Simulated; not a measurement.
Species: the protactinium ion Pa77+. Configuration: [Ne] 3s2 3p2 (the NIST ground configuration).

Calculated with a radial shooting solver on a logarithmic mesh with Libxc functionals: scalar-relativistic Kohn-Sham, SCAN, spin-polarised, spherical densities, finite nucleus; open shells are filled with parallel spins first (spin-orbit coupling, left out, can overturn this in heavy ions); meta-GGA in the generalised Kohn-Sham scheme; Fermi nuclear charge, rms radius 5.6995 fm.

Energy parts (eV):
part                       energy
total                  -524608.87
kinetic                 643423.61
electron-nucleus      -1201650.23
Hartree                  39199.86
exchange-correlation     -5582.12

Orbitals (lengths in bohr, moments of r in powers of bohr; r(max) is where P^2 peaks; r(90%) holds 90 % of the orbital's charge):
1s up: occ. 1; eigenvalue (eV) -120309.1; r(max) 0.008286; <r> 0.01387; <r^4> 2.073e-07; r(90%) 0.0257
1s down: occ. 1; eigenvalue (eV) -120297.2; r(max) 0.008286; <r> 0.01387; <r^4> 2.072e-07; r(90%) 0.0256
2s up: occ. 1; eigenvalue (eV) -28056.63; r(max) 0.04884; <r> 0.05764; <r^4> 0.00002708; r(90%) 0.0898
2s down: occ. 1; eigenvalue (eV) -28048.33; r(max) 0.04886; <r> 0.05763; <r^4> 0.00002703; r(90%) 0.0898
2p up: occ. 3; eigenvalue (eV) -24593.37; r(max) 0.04151; <r> 0.05335; <r^4> 0.00002387; r(90%) 0.0870
2p down: occ. 3; eigenvalue (eV) -24580.80; r(max) 0.04153; <r> 0.05335; <r^4> 0.00002382; r(90%) 0.0870
3s up: occ. 1; eigenvalue (eV) -11338.09; r(max) 0.1329; <r> 0.1402; <r^4> 0.0007412; r(90%) 0.204
3s down: occ. 1; eigenvalue (eV) -11289.93; r(max) 0.1330; <r> 0.1403; <r^4> 0.0007440; r(90%) 0.205
3p up: occ. 2; eigenvalue (eV) -10332.56; r(max) 0.1334; <r> 0.1410; <r^4> 0.0008032; r(90%) 0.209

The highest occupied level is 3p up at -10332.6 eV. The spin density at the nucleus is 85.7 e/bohr^3 (1s -283.1, 2s 196.7, 3s 172.1). Summed over all electrons, <r^2> = 0.1203 bohr^2, which gives a Langevin (diamagnetic) susceptibility term of -0.0953 x 10^-6 cm^3/mol. The electron density at the nucleus is 6.283e+06 e/bohr^3 (large components only).

Empty levels of this run are not shown, since the potential may be unsettled where no density lies.

Cost: the calculation behind this took 0.11 s (wall time) on one thread (processor not recorded).
